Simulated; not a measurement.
Reactions of C2H8FNSi, SMILES `C[Si](C)(N)F`.

Program: an electronic-structure code. Geometries: PBE0-D4/def2-TZVP. ΔE: electronic, gas phase. CBS: MP2 limit from def2 TZ/QZ plus the TZ coupled-cluster correction, frozen cores. This one scheme is used for every species. Functionals use def2-TZVPP. def2 core potentials past Kr. For Br, Ga, Ge, Sn, V outer-core shells are correlated without core-valence functions, which leaves a few kJ/mol of doubt a bond. Scalar relativity is left out up to krypton. One conformer a species, not always the lowest. Close contacts that the SMILES don't draw, and that count in the energies: O···B 1.66 Å in `BC(O)O`.

```json
{"reaction": "`C[Si](C)(N)F` + `CO[CH2][AlH2]` → `CO[Si](C)(N)F` + `C[CH2][AlH2]`", "CCSD/CBS(def2) (kJ/mol)": "-153", "ωB97X-V (kJ/mol)": "-144", "HF/CBS(def2) (kJ/mol)": "-160", "ωB97M-V (kJ/mol)": "-146", "CCSD(T)/CBS(def2) (kJ/mol)": "-151"}
{"reaction": "`C[Si](C)(N)F` + `[NH2][Ga]([SH])[SH]` → `C[Si](C)(F)S` + `[NH2][Ga]([NH2])[SH]`", "CCSD/CBS(def2) (kJ/mol)": "63", "ωB97X-V (kJ/mol)": "64", "HF/CBS(def2) (kJ/mol)": "72", "ωB97M-V (kJ/mol)": "67", "CCSD(T)/CBS(def2) (kJ/mol)": "62"}
{"reaction": "`C[Si](C)(N)F` + `[CH3][SnH2][CH2][SiH3]` → `C[Si](C)(C)F` + `[NH2][SnH2][CH2][SiH3]`", "CCSD/CBS(def2) (kJ/mol)": "58", "ωB97X-V (kJ/mol)": "53", "HF/CBS(def2) (kJ/mol)": "60", "ωB97M-V (kJ/mol)": "55", "CCSD(T)/CBS(def2) (kJ/mol)": "57"}
{"reaction": "`C[Si](C)(N)F` + `N[SiH](N)O` → `C[Si](N)(O)F` + `C[SiH](N)N`", "CCSD/CBS(def2) (kJ/mol)": "5", "ωB97X-V (kJ/mol)": "6", "HF/CBS(def2) (kJ/mol)": "2", "ωB97M-V (kJ/mol)": "6", "CCSD(T)/CBS(def2) (kJ/mol)": "5"}
{"reaction": "`C[Si](C)(N)F` + `BC(O)O` → `B[Si](C)(N)F` + `CC(O)O`", "CCSD/CBS(def2) (kJ/mol)": "41", "ωB97X-V (kJ/mol)": "47", "HF/CBS(def2) (kJ/mol)": "11", "ωB97M-V (kJ/mol)": "59", "CCSD(T)/CBS(def2) (kJ/mol)": "48"}
{"reaction": "`C[Si](C)(N)F` + `[NH]=[V]([NH2])([F])[F]` → `C[Si](C)(N)N` + `[NH]=[V]([F])([F])[F]`", "CCSD/CBS(def2) (kJ/mol)": "58", "ωB97X-V (kJ/mol)": "47", "HF/CBS(def2) (kJ/mol)": "54", "ωB97M-V (kJ/mol)": "50", "CCSD(T)/CBS(def2) (kJ/mol)": "59"}
{"reaction": "`C[Si](C)(N)F` + `BF` → `C[Si](C)(F)BF` + NH₃", "CCSD/CBS(def2) (kJ/mol)": "110", "ωB97X-V (kJ/mol)": "106", "HF/CBS(def2) (kJ/mol)": "123", "ωB97M-V (kJ/mol)": "112", "CCSD(T)/CBS(def2) (kJ/mol)": "108"}
{"reaction": "`C[Si](C)(N)F` + `[OH][GeH2][Br]` → `C[Si](N)(O)F` + `[CH3][GeH2][Br]`", "CCSD/CBS(def2) (kJ/mol)": "-78", "ωB97X-V (kJ/mol)": "-70", "HF/CBS(def2) (kJ/mol)": "-79", "ωB97M-V (kJ/mol)": "-73", "CCSD(T)/CBS(def2) (kJ/mol)": "-76"}
{"reaction": "`C[Si](C)(N)F` + `CSBO` → `C[Si](N)(F)BO` + `CSC`", "CCSD/CBS(def2) (kJ/mol)": "159", "ωB97X-V (kJ/mol)": "156", "HF/CBS(def2) (kJ/mol)": "157", "ωB97M-V (kJ/mol)": "164", "CCSD(T)/CBS(def2) (kJ/mol)": "160"}
{"reaction": "`C[Si](C)(N)F` + `[OH][Ge][Br]` → `C[Si](C)(F)Br` + `[NH2][Ge][OH]`", "CCSD/CBS(def2) (kJ/mol)": "39", "ωB97X-V (kJ/mol)": "41", "HF/CBS(def2) (kJ/mol)": "49", "ωB97M-V (kJ/mol)": "44", "CCSD(T)/CBS(def2) (kJ/mol)": "39"}
```

Largest T1 diagnostic: 0.030, for `[NH]=[V]([NH2])([F])[F]`, so its coupled-cluster energy is less sure.

Wall times of runs on species here (4 to 15 atoms): PBE0-D4/def2-TZVPP single point (30 runs), 0.3 to 6 s each on 2 to 4 threads, plus one NVIDIA H100 GPU for 4 of the runs; wB97X-V/def2-TZVPP single point (30 runs), 0.95 to 15 s each on 2 to 4 threads, plus one NVIDIA H100 GPU for 4 of the runs; B97M-V/def2-TZVPP single point (23 runs), 1.1 to 15 s each on 2 to 4 threads; PBE0-D4/def2-TZVP relaxation (30 runs), 1.9 s to 3.1 min each on 2 to 4 threads, plus one NVIDIA H100 GPU for 5 of the runs; CCSD(T)/def2-TZVPP single point (30 runs), 0.8 s to 7.8 min each on 2 to 4 threads, plus one NVIDIA H100 GPU for 5 of the runs; PBE0-D4/def2-TZVP vibrational analysis (23 runs), 2.1 s to 3.2 min each on 2 to 4 threads. They ran on various AMD EPYC, Arm Neoverse and Intel Xeon processors (where recorded). Some hosts and some GPUs were shared, and the program was a development build.
